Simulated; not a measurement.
Consider the formal loss of a carbene: `CC/C=[CH]/[AlH2]` → `C/C=[CH]/[AlH2]` + `[CH2]` (triplet).

Gas-phase electronic energies from the program, PBE0-D4/def2-TZVP geometries. CCSD(T)/CBS is the MP2 limit (def2-TZVPP, def2-QZVPP) plus CCSD(T) − MP2 in def2-TZVPP, frozen cores. This one scheme is used for every species. Double bonds are as drawn, so ΔE can hold a change between cis and trans. Triplets are unrestricted, without spin–orbit coupling. Each species was taken in one conformer, which may not be the lowest.

```
           species  CCSD/def2-TZVPP energy (Eh)
`CC/C=[CH]/[AlH2]`                   -399.47722
 `C/C=[CH]/[AlH2]`                   -360.24477
 `[CH2]` (triplet)                    -39.07515
```

Work out ΔE.

ΔE = (-360.24477) + (-39.07515) − (-399.47722) = 0.15730 Eh = +98.7 kcal/mol. CCSD(T)/CBS gives +104.0 kcal/mol.

Largest T1 diagnostic among the species: 0.011.

From PBE to PBE0 (25 % exact exchange), in def2-TZVPP and without D4, ΔE moves by −1.6 kcal/mol. The D4 term adds +2.4 kcal/mol with B3LYP and +1.3 kcal/mol with PBE0; it sums over pairs of atoms, weighted by their polarisabilities, and B3LYP, whose exchange is more repulsive, gets the larger term.

B3LYP here is the variant with VWN-RPA as its local correlation; programs differ in this.

Wall times of runs on species here (3 to 14 atoms): PBE0-D4/def2-TZVPP single point (3 runs), 0.5 to 3.4 s each; MP2/def2-QZVPP single point (2 runs), 22 to 33 s each; PBE0-D4/def2-TZVP relaxation (3 runs), 2.4 to 32 s each; CCSD(T)/def2-TZVPP single point (3 runs), 1 s to 5.4 min each. They ran on 2 to 4 threads of various AMD EPYC and Arm Neoverse processors. The hosts were shared, and the program was a development build.
